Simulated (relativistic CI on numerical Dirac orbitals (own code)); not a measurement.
**Ds⁷³⁺: computed level list**

Calculated at this level of theory: Dirac-Coulomb-Breit CI, orbitals from a KLI potential per configuration, model QED, unscaled Slater integrals (own radial code, finite nucleus).

Configurations in the expansion (outside the closed core [Ar] 3d10): 4s²4p⁶4d, 4s²4p⁶4f, 4s²4p⁵4d², 4s²4p⁵4d4f, 4s4p⁶4d², 4s4p⁶4d4f, 4s²4p⁶5s, 4s²4p⁶5p, 4p⁶4d³, 4p⁵4d⁴, 4p⁵4d³4f, 4s4p⁶4f², 4s4p⁵4f³, 4p⁶4f³. Double excitations out of closed p, d and f shells are left out; levels of such configurations are missing from the list, as are those of other unlisted configurations, and high levels can miss mixing partners.

The lowest level is 4s²4p⁶4d ²D3/2, with 100 % of that term; Hund's rules for 4s²4p⁶4d give ²D with J = 3/2, in agreement.

```
No.  Configuration  Term     J   E (eV)    %  Landé g
  1       4s²4p⁶4d    ²D   3/2    0.000  100    0.786
  2       4s²4p⁶4d    ²D   5/2  149.812  100    1.188
  3     4p⁵4d²(3F)   ⁴D°   3/2  291.952   34    0.937
  4     4p⁵4d²(3F)   ⁴D°   1/2  296.516   76    0.187
  5     4p⁵4d²(3F)   ⁴F°   5/2  298.863   31    0.995
  6     4p⁵4d²(3F)   ²G°   7/2  300.166   35    1.013
  7     4p⁵4d²(1S)   ²P°   3/2  316.571   37    1.307
  8     4p⁵4d²(3F)   ⁴D°   5/2  436.162   47    1.261
  9     4p⁵4d²(3F)   ⁴G°   9/2  441.195   69    1.161
 10     4p⁵4d²(3F)   ⁴F°   7/2  443.380   43    1.234
 11     4p⁵4d²(3F)   ⁴D°   3/2  447.313   47    1.096
 12     4p⁵4d²(3P)   ⁴P°   5/2  447.816   37    1.196
 13     4p⁵4d²(1G)   ²H°  11/2  449.216   76    1.121
 14     4p⁵4d²(3F)   ²G°   7/2  450.340   45    1.067
 15     4p⁵4d²(3P)   ²S°   1/2  454.511   36    1.616
 16     4p⁵4d²(1G)   ²G°   7/2  459.122   34    1.114
 17     4p⁵4d²(3P)   ⁴D°   5/2  459.582   47    1.233
 18     4p⁵4d²(3P)   ⁴S°   3/2  462.458   39    1.467
 19     4p⁵4d²(1G)   ²G°   9/2  463.401   66    1.086
 20     4p⁵4d²(1G)   ²F°   5/2  468.560   47    0.880
 21     4p⁵4d²(3F)   ²D°   3/2  486.600   47    0.865
 22     4p⁵4d²(3P)   ²P°   1/2  495.081   74    0.621
 23       4s²4p⁶4f   ²F°   5/2  524.181   59    0.864
 24       4s²4p⁶4f   ²F°   7/2  544.402   91    1.143
 25     4p⁵4d²(3F)   ⁴G°  11/2  590.169   76    1.217
 26     4p⁵4d²(1D)   ²D°   5/2  595.762   53    1.204
 27     4p⁵4d²(3F)   ⁴F°   9/2  598.793   52    1.202
 28     4p⁵4d²(1D)   ²F°   7/2  603.459   49    1.234
 29     4p⁵4d²(1D)   ²P°   1/2  606.272   60    1.088
 30     4p⁵4d²(1S)   ²P°   3/2  623.573   55    1.281
 31     4p⁵4d²(3F)   ²F°   7/2  625.869   46    1.160
 32     4p⁵4d²(3P)   ²P°   3/2  641.256   57    1.266
 33     4p⁵4d²(3F)   ²D°   5/2  644.872   58    1.161
 34     4s²4p⁵4d4f    ⁴G   5/2  771.984   82    0.623
 35     4s²4p⁵4d4f    ²I  11/2  784.264   48    0.961
 36     4s²4p⁵4d4f    ⁴H   7/2  786.131   35    0.870
 37     4s²4p⁵4d4f    ⁴F   3/2  789.409   33    0.862
 38     4s²4p⁵4d4f    ⁴D   1/2  789.988   62    0.321
 39     4s²4p⁵4d4f    ⁴H   9/2  791.216   31    0.912
 40     4s²4p⁵4d4f    ²D   5/2  791.858   29    1.013
 41     4s²4p⁵4d4f    ²F   7/2  795.124   32    1.017
 42     4s²4p⁵4d4f    ⁴F   3/2  800.967   68    0.583
 43     4s²4p⁵4d4f    ⁴F   5/2  802.016   31    0.896
 44     4s²4p⁵4d4f    ²H   9/2  806.941   39    0.988
 45     4s²4p⁵4d4f    ⁴G   7/2  809.207   30    0.949
 46     4s²4p⁵4d4f    ⁴P   1/2  811.826   43    1.762
 47     4s²4p⁵4d4f    ²D   5/2  818.022   35    1.109
 48     4s²4p⁵4d4f    ²P   3/2  819.854   29    1.222
 49     4s²4p⁵4d4f    ⁴D   7/2  834.634   28    1.157
 50     4s²4p⁵4d4f    ²H  11/2  838.479   37    1.135
 51     4s²4p⁵4d4f    ⁴F   9/2  840.824   39    1.191
 52     4s²4p⁵4d4f    ⁴I  13/2  844.358   46    1.098
 53     4s²4p⁵4d4f    ⁴D   7/2  845.258   30    1.164
 54     4s²4p⁵4d4f    ²F   5/2  845.273   39    1.055
 55     4s²4p⁵4d4f    ²G   9/2  847.849   37    1.071
 56     4s²4p⁵4d4f    ²F   5/2  852.341   50    0.971
 57     4s²4p⁵4d4f    ⁴G   9/2  853.045   30    1.075
 58     4s²4p⁵4d4f    ²D   3/2  854.535   27    1.231
 59     4s²4p⁵4d4f    ²G   7/2  854.545   40    1.041
 60     4s²4p⁵4d4f    ⁴H  11/2  857.354   35    1.066
 61     4s²4p⁵4d4f    ²G   7/2  857.639   30    1.095
 62     4s²4p⁵4d4f    ²D   3/2  858.758   44    1.045
 63     4s²4p⁵4d4f    ⁴P   5/2  861.160   36    1.314
 64     4s²4p⁵4d4f    ²P   1/2  862.146   47    1.136
 65     4s²4p⁵4d4f    ⁴F   5/2  937.405   31    1.149
 66     4s²4p⁵4d4f    ⁴F   7/2  939.095   38    1.116
 67     4s²4p⁵4d4f    ⁴P   3/2  939.617   40    1.461
 68     4s²4p⁵4d4f    ⁴H  11/2  941.234   42    1.098
 69     4s²4p⁵4d4f    ⁴G   9/2  943.722   41    1.144
 70     4s²4p⁵4d4f    ²F   5/2  945.807   36    1.057
```

Energies count from the lowest computed level; ° marks odd parity. Percentages are summed over parent terms; the parents shown are those of the largest component, closed shells are left out there.

The mean weight of the leading LS term, summed over parents, in these 70 levels is 47 %, and that of the leading jj configuration (from the same eigenvectors) 97 %, so jj coupling describes them better and the LS labels are nominal.

At this charge energies of transitions that change n are usually good to better than 1 %, and those within a shell (Δn = 0) to a few per cent.

LS names give the leading component of a level, which can be under half, so a name can repeat, a term be missing and a line seem to break the LS rules.

The calculation behind this took 2.5 s of wall time on one thread of Arm Neoverse N1. The host was shared with other jobs.
